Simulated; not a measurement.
Reactions of `C=CC(=C)[SiH3]`.

Gas-phase electronic energies from the program, PBE0-D4/def2-TZVP geometries. CCSD(T)/CBS adds triple-zeta CCSD(T) − MP2 to the extrapolated MP2 energy (def2 sets, frozen cores). This one scheme is used for every species. DFT in def2-TZVPP. def2 core potentials past Kr. For Ge, I outer-core shells are correlated without core-valence functions, which leaves a few kJ/mol of doubt a bond. Scalar relativity is left out up to krypton. One conformer a species, not always the lowest.

```json
{"reaction": "`C=CC(=C)[SiH3]` + `[SH][GeH3]` → `[SiH3][S][GeH3]` + `C=CC=C`", "CCSD(T)/CBS(def2) (kJ/mol)": "-67"}
{"reaction": "`C=CC(=C)[SiH3]` + H₂ → `C=CC=C` + SiH₄", "CCSD(T)/CBS(def2) (kJ/mol)": "-23"}
{"reaction": "`C=CC(=C)[SiH3]` → `CC#CC[SiH3]`", "CCSD(T)/CBS(def2) (kJ/mol)": "?"}
{"reaction": "`C=CC(=C)[SiH3]` + `CNB(C)C` → `CB(C)N[SiH3]` + `C=CC(=C)C`", "CCSD(T)/CBS(def2) (kJ/mol)": "-92"}
{"reaction": "`C=CC(=C)[SiH3]` + `COB(N)O` → `COB(N)O[SiH3]` + `C=CC=C`", "CCSD(T)/CBS(def2) (kJ/mol)": "?"}
{"reaction": "`C=CC(=C)[SiH3]` + H₂ → `C=C[SiH3]` + `C=C`", "CCSD(T)/CBS(def2) (kJ/mol)": "-26"}
{"reaction": "`C=CC(=C)[SiH3]` + `CB(O)[SiH2]I` → `CB(O)[SiH2][SiH3]` + `C=CC(=C)I`", "CCSD(T)/CBS(def2) (kJ/mol)": "120"}
{"reaction": "`C=CC(=C)[SiH3]` → `CC#C[SiH2]C`", "CCSD(T)/CBS(def2) (kJ/mol)": "?"}
{"reaction": "`C=CC(=C)[SiH3]` → `C=C1CC1[SiH3]`", "CCSD(T)/CBS(def2) (kJ/mol)": "73"}
{"reaction": "`C=CC(=C)[SiH3]` + HI → `C=CI` + `C=C[SiH3]`", "CCSD(T)/CBS(def2) (kJ/mol)": "34"}
```

Task: Fill in the missing values. (An estimate is asked.)

Result: Computed: `C=CC(=C)[SiH3]` → `CC#CC[SiH3]`: +38.0 kJ/mol; `C=CC(=C)[SiH3]` + `COB(N)O` → `COB(N)O[SiH3]` + `C=CC=C`: -92.1 kJ/mol; `C=CC(=C)[SiH3]` → `CC#C[SiH2]C`: -32.7 kJ/mol.

Largest T1 diagnostic: 0.014, for `CB(O)[SiH2][SiH3]`.

Wall-clock times of runs on species here (2 to 15 atoms): PBE0-D4/def2-TZVPP single point (21 runs), 0.05 to 4 s each on 2 to 4 threads, plus one NVIDIA H100 GPU for one of the runs; PBE0-D4/def2-TZVP vibrational analysis (16 runs), 0.15 s to 4.8 min each on 2 to 4 threads. They ran on various AMD EPYC, Arm Neoverse and Intel Xeon processors (where recorded). Some hosts and some GPUs were shared, so the times are rough. The program was a development build.
